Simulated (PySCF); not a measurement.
Isomers of CH7GeNS. Level of theory: PBE0-D3(BJ)/def2-SVP geometry optimisation, gas phase (PySCF 2.14.0). One conformer each; no zero-point energy, no entropy. No frequencies were run at this level. Point groups hold within 0.08 Å.

Task: Rank from lowest to highest electronic energy at this level (kcal/mol).
A. `[CH3:1][S:2][GeH2:3][NH2:4]` with C1–S2–Ge3–N4 -55°, S2–Ge3–N4–H 162° and -68°
B. `[NH2:1][CH2:2][GeH2:3][SH:4]` with H–N1–C2–Ge3 165° and -75°, N1–C2–Ge3–S4 -43°, C2–Ge3–S4–H 22°
C. `[CH3:1][NH:2][GeH2:3][SH:4]` with C1–N2–Ge3–S4 56°, N2–Ge3–S4–H 70°

Result: A (0.0), C (2.2), B (7.7).

As drawn, the highest has an S–H bond, which the lowest lacks. Neighbours under 2.5 kcal/mol apart (C[S][GeH2][NH2] and C[NH][GeH2][SH]) can change places with a better method, another conformer or zero-point energy.

| SMILES | E (Eh) | E rel (kcal/mol) | dipole (D) | point group | A, B, C (MHz) |
| --- | --- | --- | --- | --- | --- |
| C[S][GeH2][NH2] | -2571.32647 | 0.0 | 2.08 | C1 | 5990, 2310, 1901 |
| C[NH][GeH2][SH] | -2571.32292 | 2.2 | 1.85 | C1 | 5291, 2304, 1744 |
| N[CH2][GeH2][SH] | -2571.31428 | 7.7 | 3.76 | C1 | 4169, 2834, 1814 |

Task: How do the relative energies change in single points at PBE0/pcSseg-1 (no added dispersion term) on the same geometries?

Result: 
```csv
SMILES,PBE0-D3(BJ)/def2-SVP (kcal/mol),PBE0/pcSseg-1 (kcal/mol),shift
C[S][GeH2][NH2],0.0,0.0,0.0
C[NH][GeH2][SH],2.2,3.4,+1.2
N[CH2][GeH2][SH],7.7,9.3,+1.6
```

Each column counts from its own lowest isomer. The order is unchanged; the largest shift is 1.6 kcal/mol.

Task: As an exercise, what shares would exp(−E/RT) give at 2000 K from these electronic energies alone (no entropy, no degeneracies)?

Result: RT = 3.974 kcal/mol: C[S][GeH2][NH2] 58.3 %, C[NH][GeH2][SH] 33.2 %, N[CH2][GeH2][SH] 8.5 %.

Wall times with 11 atoms in the input: PBE0/pcSseg-1 NMR shielding (3 runs), 10 to 13 s each; PBE0-D3(BJ)/def2-SVP geometry optimisation (3 runs), 30 to 39 s each. They ran on one thread of Arm Neoverse V2 (where recorded). Each time covers all that its run computed. Some hosts were shared with other jobs.
